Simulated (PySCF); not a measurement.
# Atomic charges against the basis set

Species: BrFGeH2.
Geometry (PBE0-D3(BJ)/def2-SVP, Å), atoms numbered from 1 in this order:
```
atom  x, y, z in Å
F1    -0.6274    1.3811   -0.2743
Ge2    0.1485   -0.1637   -0.1275
Br3    2.4094    0.2013   -0.1171
H4    -0.2682   -0.7472    1.2246
H5    -0.2195   -0.9701   -1.3751
```

PBE0 throughout (PySCF), one geometry, spherical d and f functions. Geometry: PBE0-D3(BJ)/def2-SVP; no solvent, vibrations or thermal averaging. The calculation is non-relativistic, for germanium and bromine too. Atoms taken as equivalent share a column and are averaged.

Mulliken charges (e):

| basis | functions | F1 | Ge2 | Br3 | H4/H5 |
| --- | --- | --- | --- | --- | --- |
| STO-3G | 43 | -0.203 | +0.525 | -0.186 | -0.068 |
| pcSseg-0 | 63 | -0.480 | +0.803 | -0.275 | -0.024 |
| 6-31G | 67 | -0.439 | +0.740 | -0.211 | -0.045 |
| cc-pVDZ | 78 | -0.361 | +0.648 | -0.221 | -0.033 |
| 6-31G* | 82 | -0.397 | +0.448 | -0.169 | +0.059 |
| def2-SVP | 88 | -0.385 | +0.722 | -0.236 | -0.051 |
| pcSseg-1 | 109 | -0.480 | +0.804 | -0.341 | +0.009 |
| aug-cc-pVDZ | 113 | -0.585 | +0.630 | -0.327 | +0.141 |
| def2-TZVP | 139 | -0.368 | +0.579 | -0.286 | +0.038 |
| cc-pVTZ | 144 | -0.354 | +0.682 | -0.211 | -0.059 |
| pcSseg-3 | 320 | -0.421 | +0.726 | -0.207 | -0.049 |

IAO charges (e):

```csv
basis,functions,F1,Ge2,Br3,H4/H5
STO-3G,43,-0.343,+0.794,-0.201,-0.125
pcSseg-0,63,-0.465,+0.792,-0.209,-0.059
6-31G,67,-0.491,+0.826,-0.213,-0.061
cc-pVDZ,78,-0.505,+0.908,-0.239,-0.082
6-31G*,82,-0.506,+0.895,-0.243,-0.073
def2-SVP,88,-0.507,+0.915,-0.236,-0.086
pcSseg-1,109,-0.519,+0.922,-0.239,-0.082
aug-cc-pVDZ,113,-0.524,+0.921,-0.240,-0.079
def2-TZVP,139,-0.526,+0.938,-0.242,-0.085
cc-pVTZ,144,-0.524,+0.937,-0.243,-0.085
pcSseg-3,320,-0.529,+0.942,-0.242,-0.085
```

Hirshfeld charges (e):

```csv
basis,functions,F1,Ge2,Br3,H4/H5
STO-3G,43,-0.145,+0.440,-0.188,-0.054
pcSseg-0,63,-0.252,+0.488,-0.140,-0.049
6-31G,67,-0.255,+0.457,-0.130,-0.036
cc-pVDZ,78,-0.230,+0.433,-0.121,-0.041
6-31G*,82,-0.229,+0.419,-0.131,-0.029
def2-SVP,88,-0.233,+0.434,-0.117,-0.042
pcSseg-1,109,-0.243,+0.444,-0.120,-0.041
aug-cc-pVDZ,113,-0.251,+0.446,-0.115,-0.040
def2-TZVP,139,-0.243,+0.441,-0.119,-0.039
cc-pVTZ,144,-0.239,+0.440,-0.117,-0.042
pcSseg-3,320,-0.247,+0.442,-0.112,-0.041
```

ESP-fitted charges (e):

```
      basis  functions      F1     Ge2     Br3   H4/H5
     STO-3G         43  -0.156  +0.514  -0.225  -0.067
   pcSseg-0         63  -0.329  +0.710  -0.251  -0.065
      6-31G         67  -0.328  +0.571  -0.221  -0.011
    cc-pVDZ         78  -0.218  +0.257  -0.125  +0.043
     6-31G*         82  -0.193  +0.169  -0.122  +0.073
   def2-SVP         88  -0.223  +0.273  -0.123  +0.036
   pcSseg-1        109  -0.227  +0.263  -0.124  +0.044
aug-cc-pVDZ        113  -0.214  +0.206  -0.111  +0.059
  def2-TZVP        139  -0.217  +0.242  -0.115  +0.045
    cc-pVTZ        144  -0.212  +0.228  -0.114  +0.049
   pcSseg-3        320  -0.222  +0.244  -0.114  +0.046
```

**Question.** Which scheme is steadiest as the basis changes?

**Answer.** Largest range over the bases for any column: Hirshfeld 0.11 e, IAO 0.19 e, Mulliken 0.38 e, ESP-fitted 0.54 e. Hirshfeld charges move least and ESP-fitted charges most, counted in e. Without the minimal STO-3G basis the ranges are Hirshfeld 0.07, IAO 0.15, Mulliken 0.36, ESP-fitted 0.54 e.

**Question.** How much do the charges still move between the two largest bases, cc-pVTZ and pcSseg-3?

**Answer.** At most, over all atoms: Mulliken 0.067 e, IAO 0.005 e, Hirshfeld 0.008 e, ESP-fitted 0.016 e.

**Question.** What do the same runs give for the total energy, the frontier levels and the dipole moment?

**Answer.** 
```json
{"basis": "STO-3G", "energy (Eh)": "-4698.1875", "HOMO (eV)": "-5.06", "LUMO (eV)": "4.13", "μ (D)": "1.91"}
{"basis": "pcSseg-0", "energy (Eh)": "-4746.1048", "HOMO (eV)": "-8.68", "LUMO (eV)": "-0.83", "μ (D)": "2.71"}
{"basis": "6-31G", "energy (Eh)": "-4750.8513", "HOMO (eV)": "-8.68", "LUMO (eV)": "-0.88", "μ (D)": "2.92"}
{"basis": "cc-pVDZ", "energy (Eh)": "-4751.5597", "HOMO (eV)": "-8.55", "LUMO (eV)": "-0.51", "μ (D)": "2.20"}
{"basis": "6-31G*", "energy (Eh)": "-4751.0185", "HOMO (eV)": "-8.56", "LUMO (eV)": "-0.55", "μ (D)": "2.27"}
{"basis": "def2-SVP", "energy (Eh)": "-4750.9648", "HOMO (eV)": "-8.55", "LUMO (eV)": "-0.41", "μ (D)": "2.17"}
{"basis": "pcSseg-1", "energy (Eh)": "-4751.1177", "HOMO (eV)": "-8.69", "LUMO (eV)": "-0.61", "μ (D)": "2.25"}
{"basis": "aug-cc-pVDZ", "energy (Eh)": "-4751.5770", "HOMO (eV)": "-8.68", "LUMO (eV)": "-1.00", "μ (D)": "2.21"}
{"basis": "def2-TZVP", "energy (Eh)": "-4751.6685", "HOMO (eV)": "-8.67", "LUMO (eV)": "-0.70", "μ (D)": "2.15"}
{"basis": "cc-pVTZ", "energy (Eh)": "-4751.7463", "HOMO (eV)": "-8.66", "LUMO (eV)": "-0.68", "μ (D)": "2.14"}
{"basis": "pcSseg-3", "energy (Eh)": "-4751.7811", "HOMO (eV)": "-8.69", "LUMO (eV)": "-0.88", "μ (D)": "2.18"}
```

The dipole is fixed by the density alone, so its range of 1.01 D shows that the density itself changes with the basis, not only its division among atoms.

Cost: 11 timed runs behind this (inputs of 5 atoms) took 2.3 to 84 s of wall time each (median 11 s), on one thread of Arm Neoverse N1 or Arm Neoverse V2. Of these: PBE0/STO-3G NMR shielding, 2.3 s; PBE0/pcSseg-1 NMR shielding, 6.4 s; PBE0/def2-SVP NMR shielding, 10 s; PBE0/cc-pVDZ NMR shielding, 11 s; PBE0/def2-TZVP NMR shielding, 20 s; PBE0/pcSseg-3 NMR shielding, 84 s. The times give a sense of scale, and aren't a controlled comparison. The hosts were shared with other jobs, which can slow a run.
